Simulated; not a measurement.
Values are calculated unless marked as measured or tabulated.
Species: Cm6+. Configuration: [Rn] 5f4.

Code: a radial shooting solver on a logarithmic mesh with Libxc functionals. Model: scalar-relativistic Kohn-Sham, LB94 model potential, spin-polarised, spherical densities, finite nucleus; open shells are filled with parallel spins first (spin-orbit coupling, left out, can overturn this in heavy ions); Fermi nuclear charge, rms radius 5.8153 fm.

Energy parts (eV):
| part | energy |
|---|---|
| kinetic | 1018230.62 |
| electron-nucleus | -2160196.52 |
| Hartree | 306961.61 |
(The LB94 potential has no energy functional, so no total or exchange-correlation energy is given.)

Orbitals (lengths in bohr, moments of r in powers of bohr; <r^-3> diverges for s and p1/2; r(90%) holds 90 % of the orbital's charge):
| orbital | occ. | eigenvalue (eV) | <r^-3> | <r> | <r^2> | r(90%) |
|---|---|---|---|---|---|---|
| 1s up | 1 | -129177.6 | - | 0.01279 | 0.0002310 | 0.0238 |
| 1s down | 1 | -129177.6 | - | 0.01279 | 0.0002310 | 0.0238 |
| 2s up | 1 | -24653.62 | - | 0.05363 | 0.003430 | 0.0839 |
| 2s down | 1 | -24653.65 | - | 0.05363 | 0.003430 | 0.0839 |
| 2p up | 3 | -20195.78 | 57380 | 0.05056 | 0.003138 | 0.0828 |
| 2p down | 3 | -20195.80 | 57380 | 0.05056 | 0.003138 | 0.0828 |
| 3s up | 1 | -6387.741 | - | 0.1385 | 0.02198 | 0.203 |
| 3s down | 1 | -6387.585 | - | 0.1385 | 0.02198 | 0.203 |
| 3p up | 3 | -5162.902 | 14140 | 0.1436 | 0.02395 | 0.215 |
| 3p down | 3 | -5162.700 | 14140 | 0.1436 | 0.02395 | 0.215 |
| 3d up | 5 | -4165.015 | 1510 | 0.1309 | 0.02002 | 0.202 |
| 3d down | 5 | -4164.887 | 1510 | 0.1309 | 0.02002 | 0.202 |
| 4s up | 1 | -1738.149 | - | 0.2990 | 0.1008 | 0.427 |
| 4s down | 1 | -1737.673 | - | 0.2990 | 0.1008 | 0.427 |
| 4p up | 3 | -1339.921 | 3781 | 0.3237 | 0.1188 | 0.466 |
| 4p down | 3 | -1339.598 | 3778 | 0.3238 | 0.1189 | 0.467 |
| 4d up | 5 | -961.0520 | 372.1 | 0.3347 | 0.1287 | 0.494 |
| 4d down | 5 | -960.7800 | 371.8 | 0.3349 | 0.1288 | 0.494 |
| 4f up | 7 | -568.3018 | 85.24 | 0.3264 | 0.1241 | 0.502 |
| 4f down | 7 | -567.9473 | 85.17 | 0.3266 | 0.1242 | 0.503 |
| 5s up | 1 | -464.5585 | - | 0.6102 | 0.4163 | 0.860 |
| 5s down | 1 | -464.5716 | - | 0.6095 | 0.4152 | 0.859 |
| 5p up | 3 | -337.1099 | 960.0 | 0.6884 | 0.5315 | 0.977 |
| 5p down | 3 | -336.7404 | 965.8 | 0.6869 | 0.5291 | 0.975 |
| 5d up | 5 | -209.4109 | 79.22 | 0.7938 | 0.7134 | 1.15 |
| 5d down | 5 | -208.5153 | 80.12 | 0.7907 | 0.7079 | 1.14 |
| 5f up | 4 | -90.6657 | 10.77 | 1.061 | 1.314 | 1.62 |
| 5f down | 0 | -89.0278 | 11.00 | 1.057 | 1.306 | 1.62 |
| 6s up | 1 | -137.2339 | - | 1.275 | 1.808 | 1.79 |
| 6s down | 1 | -135.0357 | - | 1.277 | 1.815 | 1.80 |
| 6p up | 3 | -102.4276 | 197.8 | 1.513 | 2.548 | 2.14 |
| 6p down | 3 | -100.4808 | 194.0 | 1.523 | 2.581 | 2.15 |

The highest occupied level is 5f up at -90.666 eV. For comparison, the ionisation energy in NIST's Atomic Spectra Database is 97 eV (theoretical). In exact Kohn-Sham theory the highest level is minus the ionisation energy, but local and semilocal functionals leave it too shallow, through self-interaction and a potential that decays too fast; potentials with the right tail come closer. The spin density at the nucleus is -19.66 e/bohr^3 (1s -0.07, 2s 0.99, 3s -13.72, 4s 23.09, 5s -34.20, 6s 4.24). Summed over all electrons, <r^2> = 39.74 bohr^2, which gives a Langevin (diamagnetic) susceptibility term of -31.5 x 10^-6 cm^3/mol. The electron density at the nucleus is 9.667e+06 e/bohr^3 (large components only).

Timing: the run behind this took 0.3 s on one thread (processor not recorded).
